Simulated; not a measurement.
Values are calculated unless marked as measured or tabulated.
Isoelectronic series with 43 electrons, all held in the configuration [Kr] 4d7, which need not be the ground one along the series. Code: a radial shooting solver on a logarithmic mesh with Libxc functionals. Model: Dirac Kohn-Sham, PBE, spin-unpolarised, spherical densities, point nucleus; open shells are shared between the two j in proportion to 2j + 1. Total energies (hartree) and orbital eigenvalues (eV):

ion    E (hartree)      4d5/2      4d3/2      4p3/2      4p1/2
Tm26+  -13272.4995  -936.9880  -948.8089  -1089.138  -1146.483
Ir34+  -17222.2906  -1467.235  -1489.406  -1662.344  -1768.555
At42+  -21812.6511  -2108.294  -2146.354  -2352.627  -2536.668
Np50+  -27121.2880  -2860.301  -2921.552  -3162.088  -3466.440
Md58+  -33262.2475  -3723.605  -3817.416  -4093.313  -4580.776
Mt66+  -40414.9464  -4698.574  -4836.707  -5149.191  -5914.983
Ts74+  -48894.4923  -5785.310  -5982.226  -6332.571  -7528.837

Cost: 7 timed runs behind this took 0.09 to 0.1 s of wall time each (median 0.1 s), on one thread (processor not recorded).
